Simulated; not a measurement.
Ionisation ladder of neon, from Ne to Ne9+. Each ion is in the ground configuration listed by NIST, and IE = E(next ion) - E(this ion), with E = 0 for the bare nucleus. Method: scalar-relativistic Kohn-Sham, r2SCAN, spin-polarised, spherical densities, finite nucleus; open shells are filled with parallel spins first; meta-GGA in the generalised Kohn-Sham scheme; Fermi nuclear charge, rms radius 3.0055 fm; computed with a radial shooting solver on a logarithmic mesh with Libxc functionals.

species,configuration,E (hartree),"IE, Delta-SCF (eV)",-e(HOMO) (eV),HOMO,<r> HOMO (bohr),"IE, NIST (eV)",kind,error (eV)
Ne,[Ne],-129.08272,22.487,13.968,2p,0.974,21.565,exp.,+0.923
Ne+,[He] 2s2 2p5,-128.25633,41.402,31.523,2p down,0.893,40.963,exp.,+0.439
Ne2+,[He] 2s2 2p4,-126.73483,62.316,51.622,2p down,0.832,63.423,exp.,-1.107
Ne3+,[He] 2s2 2p3,-124.44476,98.987,85.294,2p up,0.741,97.190,semi-emp.,+1.797
Ne4+,[He] 2s2 2p2,-120.80706,127.64,113.03,2p up,0.700,126.25,exp.,+1.4
Ne5+,[He] 2s2 2p1,-116.11653,157.52,142.47,2p up,0.666,157.93,exp.,-0.4
Ne6+,[He] 2s2,-110.32761,204.60,193.14,2s,0.710,207.27,exp.,-2.7
Ne7+,[He] 2s1,-102.80883,238.81,227.06,2s up,0.686,239.10,semi-emp.,-0.3
Ne8+,[He],-94.03260,1196.3,1143.0,1s,0.156,1195.8,theory,+0.5
Ne9+,1s1,-50.06762,1362.4,1306.1,1s up,0.150,1362.2,theory,+0.2

Reference values: NIST Atomic Spectra Database (exp. = measured, semi-emp. = semi-empirical, theory = theoretical value adopted there). The ionisation energy per charge of the ion left behind rises most, in proportion, at Ne8+ ([He]), from 29.852 to 132.93 eV. Against the entries that are not theoretical the mean signed error is +0.6 % and the largest +4.3 %. Open shells are spherical and high-spin; term and fine-structure splittings are not resolved.

Cost: 10 timed runs behind this needed 0.04 to 5.1 s of wall time each (median 0.11 s), on one thread (processor not recorded).
